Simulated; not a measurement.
A set of 12 reactions (redistribution), with CCSD(T)/CBS values in kJ/mol:

```
                                                                                                       reaction      ΔE
                        `Cl[SiH2][SiH2][GeH3]` + `O[Si](Cl)(Cl)Cl` → `O[SiH2][SiH2]Cl` + `Cl[Si](Cl)(Cl)[GeH3]`    34.7
                            `Cl[SiH2]S[SiH2]Cl` + `C=C[SiH2][GeH3]` → `C=C[SiH2][SiH2]Cl` + `Cl[SiH2][S][GeH3]`    37.6
                                                `BN(C)CF` + `C[SiH](C)O[SiH3]` → `BO[SiH](C)C` + `CN([SiH3])CF`    69.9
`[F][Ga]([Br])[Br]` + `C[N](C)[Ti]([NH2])([NH2])[NH2]` → `C[N](C)[Ga]([Br])[Br]` + `[NH2][Ti]([NH2])([NH2])[F]`   -78.3
                                            `S[SiH](Cl)Cl` + `O[SiH2][SiH3]` → `O[SiH2][SiH](Cl)Cl` + `[SiH3]S`     4.1
                                           `[NH2][Cd][OH]` + `N[SiH2][SeH]` → `[NH2][Cd][NH2]` + `O[SiH2][SeH]`   -22.1
                                        `Cl[SiH2]C#C[SiH2]Cl` + `C[SiH2]F` → `F[SiH2][SiH2]Cl` + `CC#C[SiH2]Cl`    70.7
                                   `B[SiH2]C(F)Cl` + `[OH][GeH2][SiH3]` → `O[SiH2]C(F)Cl` + `[BH2][GeH2][SiH3]`  -101.6
                                  `CB[CH2][AlH2]` + `N[SiH2][NH][InH2]` → `C[BH][InH2]` + `N[SiH2]N[CH2][AlH2]`   220.6
                                `C[Se]BCl` + `[CH3][Ge]([NH2])([F])[Cl]` → `C[Se][Ge]([CH3])([F])[Cl]` + `NBCl`   -93.0
                        `[NH2][Al]([F])[SiH3]` + `C[CH2][Zn][NH2]` → `C[CH2][Al]([F])[SiH3]` + `[NH2][Zn][NH2]`    66.6
                                    `[SiH3]C=C=C[SiH3]` + `[Cl][SnH2][I]` → `[SiH3][SnH2][Cl]` + `[SiH3]C=C=CI`   143.4
```

Program: an electronic-structure code. Geometries: PBE0-D4/def2-TZVP. ΔE: electronic, gas phase. CCSD(T)/CBS adds triple-zeta CCSD(T) − MP2 to the extrapolated MP2 energy (def2 sets, frozen cores). This one scheme is used for every species. Functionals use def2-TZVPP. B3LYP here is the variant with VWN-RPA as its local correlation; programs differ in this. def2 core potentials past Kr. For Br, Cd, Ga, Ge, I, In, Se, Sn, Ti outer-core shells are correlated without core-valence functions, which leaves a few kJ/mol of doubt a bond. Scalar relativity is left out up to krypton. Each species was taken in one conformer, which may not be the lowest. Close contacts that the SMILES don't draw, and that count in the energies: In···N 2.39 Å in `N[SiH2][NH][InH2]`.

Task: Give the mean, mean absolute and largest difference (level minus CCSD(T)/CBS, kJ/mol) for: PBE-D4, PBE0-D4, B3LYP-D4, ωB97M-V, PBE0, B3LYP, MP2/def2-TZVPP, SCS-MP2/def2-TZVPP, CCSD/def2-TZVPP, CCSD(T)/def2-TZVPP, SCS-MP2/def2-QZVPP, HF/CBS(def2), MP2/CBS(def2), CCSD/CBS(def2). (Best estimate.)

Result: Computed: 
```
             level  mean  mean absolute  largest
            PBE-D4  -5.7            8.3    -23.3
           PBE0-D4  -4.3            5.9    -19.0
          B3LYP-D4  -4.3            5.9    -23.2
           ωB97M-V  -2.0            3.3    -12.0
              PBE0  -4.6            6.3    -22.5
             B3LYP  -4.8            6.9    -30.3
    MP2/def2-TZVPP   1.2            2.7      8.7
SCS-MP2/def2-TZVPP   0.1            2.7      7.4
   CCSD/def2-TZVPP  -1.5            3.3    -12.4
CCSD(T)/def2-TZVPP  -0.7            3.0     -9.4
SCS-MP2/def2-QZVPP   0.6            2.0      7.2
      HF/CBS(def2)  -1.7            8.3    -29.1
     MP2/CBS(def2)   1.9            3.7     10.5
    CCSD/CBS(def2)  -0.8            1.6     -5.7
```

The largest T1 diagnostic in the set is 0.024, for `[NH2][Ti]([NH2])([NH2])[F]` (customary mark 0.02).

CCSD(T)/CBS is a level of theory with its own doubt, and the functionals carry their triple-zeta basis error, so these figures describe this set and don't rank the functionals.

Wall-clock times of runs on species here (4 to 19 atoms): PBE-D4/def2-TZVPP single point (48 runs), 1.1 to 39 s each on 2 to 4 threads, plus one NVIDIA H100 GPU for 4 of the runs; B3LYP-D4/def2-TZVPP single point (48 runs), 1.9 to 13 s each on 2 to 4 threads, plus one NVIDIA H100 GPU for 4 of the runs; wB97M-V/def2-TZVPP single point (48 runs), 4.9 to 23 s each on 2 to 4 threads, plus one NVIDIA H100 GPU for 4 of the runs; CCSD(T)/def2-QZVPP single point (2 runs), 6.5 to 22 s each on one NVIDIA H100 GPU, with 2 threads; PBE0-D4/def2-TZVP relaxation (48 runs), 7.5 s to 2.2 min each on 2 to 4 threads, plus one NVIDIA H100 GPU for 5 of the runs; PBE0-D4/def2-TZVP vibrational analysis (33 runs), 28 s to 5 min each on 2 to 4 threads, plus one NVIDIA H100 GPU for one of the runs. They ran on various AMD EPYC, Arm Neoverse and Intel Xeon processors (where recorded). Some hosts and some GPUs were shared, so the times are rough. The program was a development build.
